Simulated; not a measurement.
A set of 12 reactions (ligand exchange), with CCSD(T)/CBS values in kJ/mol:

| reaction | ΔE |
| --- | --- |
| `C[SiH2]B(O)Cl` + `NB(O)F` → `C[SiH2]OB(N)F` + `OBCl` | -131.2 |
| `FC[SiH2][SiH2]F` + HBr → `FC[SiH2]Br` + `F[SiH3]` | -106.1 |
| `O[SiH]([SiH3])[AlH][Cl]` + H₂S → `O[SiH]([SiH3])S` + `[AlH2][Cl]` | -65.6 |
| `OC(O)=NP` + `C1N[SiH2]1` → `PN1C[SiH2]1` + `N=C(O)O` | -9.1 |
| `O[Si]([SiH3])([SiH3])Cl` + `[SiH3]OCS` → `[SiH3]OCS[SiH3]` + `O[SiH]([SiH3])Cl` | -57.4 |
| `F[SiH]([SiH3])[SiH2]Cl` + H–F → `F[SiH](F)[SiH3]` + `[SiH3]Cl` | -148.7 |
| `[SiH3][SiH2][GeH3]` + H₂S → `[SiH3][SiH2]S` + GeH₄ | -30.1 |
| `[F][SnH]([F])[SiH3]` + `OC[TeH]` → `[SiH3]OC[TeH]` + `[F][SnH2][F]` | -49.4 |
| `[CH3][In]([F])[O][Si](O)(O)O` + H–F → `O[Si](O)(O)F` + `[CH3][In]([OH])[F]` | 19.2 |
| `O[CH2][In]([F])[F]` + `C[SeH]` → `C[Se][In]([F])[F]` + CH₃OH | -129.3 |
| `FBC[CH2][AlH2]` + H–F → `FBF` + `C[CH2][AlH2]` | -151.5 |
| `O/C([SiH3])=C/[SiH3]` + `COB(N)O` → `COB(N)O[SiH3]` + `O/C=C/[SiH3]` | -105.2 |

Calculated with an electronic-structure code (gas phase, PBE0-D4/def2-TZVP geometries, no zero-point term in ΔE). CCSD(T)/CBS adds triple-zeta CCSD(T) − MP2 to the extrapolated MP2 energy (def2 sets, frozen cores). This one scheme is used for every species. Double bonds are as drawn, so ΔE can hold a change between cis and trans. Functionals use def2-TZVPP. B3LYP here is the variant with VWN-RPA as its local correlation; programs differ in this. def2 core potentials past Kr. For Br, Ge, In, Se, Sn, Te outer-core shells are correlated without core-valence functions, which leaves a few kJ/mol of doubt a bond. Scalar relativity is left out up to krypton. Each species was taken in one conformer, which may not be the lowest. Close contacts that the SMILES don't draw, and that count in the energies: O···In 2.38 Å in `[CH3][In]([F])[O][Si](O)(O)O`.

(1) Give the mean, mean absolute and largest difference (level minus CCSD(T)/CBS, kJ/mol) for: B3LYP-D4, ωB97M-V, B2PLYP, PBE, r2SCAN, PBE0, B3LYP, HF/def2-TZVPP, MP2/def2-TZVPP, CCSD(T)/def2-TZVPP, HF/def2-QZVPP, MP2/def2-QZVPP, SCS-MP2/def2-QZVPP, MP2/CBS(def2). (Best estimate.)

The largest T1 diagnostic in the set is 0.016, for `O[CH2][In]([F])[F]` (customary mark 0.02).

CCSD(T)/CBS is a level of theory with its own doubt, and the functionals carry their triple-zeta basis error, so these figures describe this set and don't rank the functionals.

## Answers

(1) The program gave:
```
             level   mean  mean absolute  largest
          B3LYP-D4   -0.9            4.6    -16.9
           ωB97M-V   -2.3            3.5     -7.6
            B2PLYP   -5.1            5.9    -20.5
               PBE   10.3           14.3    -23.5
            r2SCAN    1.5            5.2    -11.7
              PBE0    5.3            8.7    -17.0
             B3LYP   -4.0            8.6    -32.2
     HF/def2-TZVPP  -21.3           21.3    -36.9
    MP2/def2-TZVPP   -4.3            4.6     -8.8
CCSD(T)/def2-TZVPP   -0.1            2.6     -5.1
     HF/def2-QZVPP  -22.4           22.4    -39.6
    MP2/def2-QZVPP   -4.5            4.8    -10.6
SCS-MP2/def2-QZVPP   -7.5            7.5    -13.4
     MP2/CBS(def2)   -4.1            5.0    -12.3
```

Wall-clock times of runs on species here (2 to 14 atoms): PBE0-D4/def2-TZVPP single point (45 runs), 0.15 to 20 s each on 2 to 4 threads, plus one NVIDIA H100 GPU for 3 of the runs; B97M-V/def2-TZVPP single point (39 runs), 0.45 to 26 s each on 2 to 4 threads, plus one NVIDIA H100 GPU for one of the runs; wB97M-V/def2-TZVPP single point (45 runs), 0.55 to 68 s each on 2 to 4 threads, plus one NVIDIA H100 GPU for 3 of the runs; CCSD(T)/def2-QZVPP single point (10 runs), 0.75 s to 4.8 min each on 2 to 4 threads; PBE0-D4/def2-TZVP relaxation (45 runs), 0.6 s to 4.5 min each on 2 to 4 threads, plus one NVIDIA H100 GPU for 5 of the runs; PBE0-D4/def2-TZVP vibrational analysis (39 runs), 1.2 s to 5.3 min each on 2 to 4 threads, plus one NVIDIA H100 GPU for 3 of the runs. They ran on various AMD EPYC, Arm Neoverse and Intel Xeon processors (where recorded). Some hosts and some GPUs were shared with other jobs. The program was a development build.
